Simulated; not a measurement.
Results of a calculation; reference values are marked as such.
All-electron atom: Ds85+ in [Ar] 3d7 (the NIST ground configuration).

Level of theory: scalar-relativistic Kohn-Sham, PBE, spin-polarised, spherical densities, finite nucleus; open shells are filled with parallel spins first (spin-orbit coupling, left out, can overturn this in heavy ions); Fermi nuclear charge, rms radius 6.05 fm (estimated from 0.836 A^(1/3) + 0.57 fm) (a radial shooting solver on a logarithmic mesh with Libxc functionals).

Energy parts (hartree):
total: -36205.5383
kinetic: 49368.5931
electron-nucleus: -89112.6744
Hartree: 3919.8330
exchange-correlation: -381.2900

Orbitals (lengths in bohr, moments of r in powers of bohr; r(max) is where P^2 peaks):
orbital	occ.	eigenvalue (hartree)	<r^4>	r(max)	<1/r>
1s up	1	-6984.872	6.982e-08	0.005535	178.5
1s down	1	-6984.864	6.982e-08	0.005535	178.5
2s up	1	-1613.209	8.478e-06	0.03549	42.31
2s down	1	-1612.552	8.466e-06	0.03548	42.33
2p up	3	-1289.271	9.827e-06	0.03256	30.72
2p down	3	-1288.627	9.807e-06	0.03254	30.74
3s up	1	-599.8858	0.0002708	0.1010	15.61
3s down	1	-598.8686	0.0002715	0.1011	15.59
3p up	3	-510.5495	0.0003694	0.1080	12.47
3p down	3	-509.6207	0.0003706	0.1080	12.46
3d up	5	-459.0236	0.0002765	0.08848	11.26
3d down	2	-457.8772	0.0002780	0.08856	11.25
4s up	0	-304.0529	0.003499	0.2105	7.701
4s down	0	-303.6697	0.003510	0.2107	7.691
4p up	0	-269.8346	0.004726	0.2276	6.525
4p down	0	-269.4936	0.004743	0.2278	6.518
4d up	0	-249.0614	0.004602	0.2214	6.016
4d down	0	-248.6804	0.004624	0.2217	6.010

The highest occupied level is 3d down at -12459.5 eV. The electron density at the nucleus is 3.328e+07 e/bohr^3 (large components only). The spin density at the nucleus is -849 e/bohr^3 (1s -100, 2s -1994, 3s 1245). The density falls to 0.001 e/bohr^3 at r = 0.41 bohr. Summed over all electrons, <r^2> = 0.2278 bohr^2, which gives a Langevin (diamagnetic) susceptibility term of -0.18 x 10^-6 cm^3/mol.

The run behind this took 0.16 s of wall time on one thread (processor not recorded).
